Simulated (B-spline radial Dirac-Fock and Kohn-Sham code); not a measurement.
**Scattering functions of Lr⁴⁺**

System: the Lr⁴⁺ ion, [Rn] 5f13.

These are calculated numbers from a radial atomic solver; the model is Dirac-Fock densities. f₀ is the Fourier transform of the spherical electron density, S the Waller-Hartree incoherent function, and s = sin θ/λ.

```
s (Å⁻¹)      f₀       S
      0  99.000   0.000
    0.1  95.972   3.014
   0.11  95.370   3.562
   0.14  93.307   5.323
   0.16  91.749   6.547
   0.19  89.202   8.387
   0.23  85.548  10.757
   0.28  80.815  13.541
   0.33  76.153  16.166
    0.4  70.070  19.666
   0.47  64.679  22.973
   0.57  58.179  27.329
   0.68  52.377  31.707
   0.81  46.857  36.435
   0.96  41.759  41.335
   1.15  36.616  46.848
   1.37  31.793  52.336
   1.64  26.842  57.624
   1.96  22.037  62.349
   2.34  17.876  66.924
    2.8  14.795  71.730
   3.34  12.689  76.467
   3.99  10.748  80.782
```

f₀ starts at the number of electrons, 99, and has fallen to half at s ≈ 0.75 Å⁻¹. The sum of ⟨r²⟩ over the electrons is 42.96 bohr².
